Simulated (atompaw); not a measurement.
## How hard is this manganese (Mn) PAW (atompaw) potential?

Mn (Z = 25), PAW, made with atompaw 4.2.0.5 (LDA (PW92), scalar-relativistic). Core [Ne] 3s2, reference 3p6 3d5 4s2 4p0. Waves: 4s (bound): rc 2.40 bohr; 4s channel at 0.5 Ry: rc 2.40 bohr; 3p (bound): rc 1.15 bohr; 4p (bound, empty): rc 1.95 bohr; 3d (bound): rc 1.15 bohr; 3d channel at 1.95 Ry: rc 2.40 bohr. Local part: vpsmatchnc scheme with l = 3 at 0 Ry, radius 2.20 bohr. Core correction: smooth core density matched at 1.55 bohr. Augmentation charge: besselshape compensation charge, radius 2.05 bohr; PAW radius 2.40 bohr; waves and projectors: custom rrkj gramschmidtortho.

The pseudo-atom Hamiltonian at the reference potential is diagonalised in spherical Bessel functions j_l(qr) that vanish at 20 bohr, with q² up to the cutoff. All-electron valence levels (Ry): 4s -0.3883, 3p -4.0049, 4p -0.1081, 3d -0.5152.

How do the lowest levels (Ry) of each channel move with the cutoff, and are there ghosts?

```
cutoff (Ry)     s #1     s #2     p #1     p #2     d #1    d #2    f #1    f #2  Σ f·Δε (mRy)
          8  -0.3882   0.0059  -0.1068   0.0477   0.0590  0.1410  0.1112  0.2351       26260.1
         18  -1.0525  -0.3883  -1.6116  -0.1080   0.0589  0.1407  0.1112  0.2351       17231.0
         40  -2.0013  -0.3883  -3.9529  -0.1080  -0.2641  0.0610  0.1112  0.2351        1567.9
         60  -2.0245  -0.3883  -4.0037  -0.1080  -0.4971  0.0602  0.1112  0.2351          98.5
        110  -2.0252  -0.3883  -4.0049  -0.1080  -0.5146  0.0602  0.1112  0.2351           3.4
        180  -2.0252  -0.3883  -4.0050  -0.1080  -0.5151  0.0602  0.1112  0.2351           0.4
        400  -2.0252  -0.3883  -4.0050  -0.1080  -0.5152  0.0602  0.1112  0.2351           0.0
```

Result: ghost state, extra bound levels that the all-electron valence spectrum of the same l lacks: s at -27.6 eV (a true bound ghost makes a file unfit for plane-wave use); 10 mRy is reached at 80 Ry and 1 mRy at 140 Ry.

Timing: the atompaw run behind this took 6.7 s (wall time) on one thread (processor not recorded).
